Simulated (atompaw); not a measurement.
## Pseudopotential generation for Fe: PAW (atompaw), PBE, scalar-relativistic.

```json
{
 "Element": "iron",
 "Generator": "atompaw 4.2.0.5",
 "Type": "PAW",
 "Functional": "PBE",
 "Relativity": "scalar-relativistic",
 "Frozen core": "[Ne]",
 "Valence charge": "16",
 "Reference configuration": "3s2 3p6 3d6.5 4s1.5 4p0",
 "Partial waves": "3s (bound): rc 0.85 bohr; 4s (bound): rc 1.30 bohr; 3p (bound): rc 1.35 bohr; 4p (bound, empty): rc 1.40 bohr; 3d (bound): rc 1.40 bohr; 3d channel at 0.15 Ry: rc 1.25 bohr",
 "Local potential": "bessel scheme, radius 1.40 bohr",
 "Core correction": "smooth core density matched at 1.15 bohr",
 "Augmentation charge": "sinc compensation charge, radius 1.10 bohr; PAW radius 1.40 bohr; waves and projectors: custom polynom vanderbiltortho"
}
```

All-electron outer shells of the reference configuration (PBE, scalar-relativistic, ld1.x):

| shell | level (eV) | outermost node (bohr) | outermost maximum (bohr) |
| --- | --- | --- | --- |
| 2s | -816.95 | 0.08 | 0.22 |
| 2p | -695.71 | – | 0.18 |
| 3s | -91.55 | 0.33 | 0.70 |
| 3p | -57.65 | 0.30 | 0.72 |
| 3d | -5.48 | – | 0.72 |
| 4s | -4.74 | 1.01 | 2.47 |
| 4p | -1.08 | 1.11 | 3.55 |

What the tests gave:

```json
{"Cutoffs needed": "80 Ry and 160 Ry (the cutoffs (Ry, on a coarse ladder) from which the occupation-weighted sum of valence levels, in a spherical-Bessel basis at the reference potential, stays within 10 and 1 mRy of its value at 400 Ry)", "Ghost test": "no extra level below or beside the all-electron valence levels (s, p, d, f tested) (spherical-Bessel basis up to 400 Ry, 20 bohr box)", "Lowest eigenvalue of the overlap operator": "0.29 (s channel)", "Overlap eigenvalues printed by atompaw (projector basis)": "0.423, 0.749, 1.67, 94.4, 151, 1.79e+03", "Share of each valence orbital outside the PAW sphere": "3s 4 %, 4s 96 %, 3p 8 %, 4p 99 %, 3d 29 %"}
```

Generation and tests took about 15 s on one core of a shared server CPU.
